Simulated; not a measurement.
Final energies of [F3Si]+ in kcal/mol relative to the state "singlet", each level at its own relaxed geometry (unnamed code in def2-TZVP; open shells unrestricted; singlets unrestricted at PBE, unrestricted at r2SCAN). These are local relaxations, not a global search.

The multiplicity alone is fixed; the levels may sit in different spatial states of the open shells.

The structure taken as zero, at r2SCAN/def2-TZVP:

```xyz
4

F      1.5198    -0.0120     0.0317
Si     0.0000     0.0000     0.0000
F     -0.7495     1.3225    -0.0146
F     -0.7702    -1.3105    -0.0172
```
Charge +1, spin multiplicity 1.

| state | ends at r2SCAN as | PBE | r2SCAN |
|---|---|---|---|
| singlet | bonds of the start (D3h) | 0.0 | 0.0 |
| triplet | bonds of the start (Cs) | 112.9 | 116.9 |
